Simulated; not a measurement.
Species: hydroxy(trimethoxy)silane, C3H10O4Si (charge 0, singlet). SMILES: CO[Si](OC)(O)OC
Structure (B3LYP-D3(BJ)/def2-TZVP minimum search):
```xyz
18

Si     0.0769    -0.2965     0.0742
O     -1.1449    -0.6741    -0.9364
C     -2.4608    -0.9743    -0.4957
O     -0.2594     0.9986     1.0065
C     -0.5897     2.2723     0.4742
O      1.3287    -0.0322    -0.9357
C      2.6243     0.3452    -0.4944
O      0.3801    -1.4660     1.1806
H     -2.8840    -0.1509     0.0866
H     -3.0806    -1.1379    -1.3767
H     -2.4757    -1.8774     0.1206
H     -1.4937     2.2250    -0.1396
H     -0.7658     2.9500     1.3090
H      0.2234     2.6705    -0.1392
H      3.2459     0.5038    -1.3751
H      3.0762    -0.4368     0.1220
H      2.5935     1.2704     0.0880
H      0.6058    -2.3354     0.8415
```
Charge 0, spin multiplicity 1.

Computed values are from the program. Cores are frozen in the correlated levels unless marked. UHF or UKS for open shells. Spin-orbit coupling is left out. No relativistic terms. Basis-set limits of correlation are two-point, X^-3; Hartree-Fock from the larger set. [CCSD(T)-MP2]/basis is that difference in the basis named.

Problem. What is the dipole moment at wB97M-V/def2-TZVPD?

Solution. 0.25 D.

Problem. What is the T1 diagnostic at CCSD/aug-cc-pV(D+d)Z?

Solution. 0.012.

Problem. What is the total energy at RI-MP2/CBS(cc-pV(T+d)Z,cc-pV(Q+d)Z)+[CCSD(T)-MP2]/cc-pV(D+d)Z?

Solution. -710.1075 Eh.

Problem. What is the atomisation energy De at RI-MP2/CBS(cc-pV(T+d)Z,cc-pV(Q+d)Z)+[CCSD(T)-MP2]/cc-pV(D+d)Z?

Solution. 1749.6 kcal/mol.
